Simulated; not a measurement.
All-electron atom: Os I in [Xe] 4f14 5d5 6s2 7s1 (not the ground configuration). All-electron calculation, Dirac Kohn-Sham, LDA (Slater exchange, Perdew-Wang correlation), spin-unpolarised, spherical densities, point nucleus; open shells fill j = l - 1/2 first. Program: a radial shooting solver on a logarithmic mesh with Libxc functionals.

Normalised radial functions P(r) = r R(r) (large component), r in bohr:

```
   r/bohr * 4f7/2, o 6s1/2 (the largest magnitude, 1.29, reaches the edge; | marks zero, & curves that meet)
0.0007831                             &
 0.001296                             *o
 0.002146                             *o
 0.003552                             *o
 0.005833                             *o
 0.009656                             *o
  0.01598                             *o
  0.02646                            o*
   0.0438                           o *
   0.0725                            o| *
     0.12                             |  o  *
   0.1971                             |o              *
   0.3262                        o    |                          *
     0.54                             | o                       *
   0.8939                             |      o      *
     1.48                      o      |   *
    2.449              o              *
    4.054                      o      *
    6.658                            o*
    11.02                             &
    18.24                             &
```

4f7/2: eigenvalue -57.782 eV, 0 radial nodes, <r> = 0.560 bohr, 90 % of the charge inside 0.916 bohr. 6s1/2: eigenvalue -10.680 eV, 5 radial nodes at r = 0.0210, 0.0840, 0.217, 0.496, 1.20 bohr, <r> = 2.73 bohr, 90 % of the charge inside 4.00 bohr.

Run time: the run behind this needed 0.26 s (wall time) on one thread (processor not recorded).
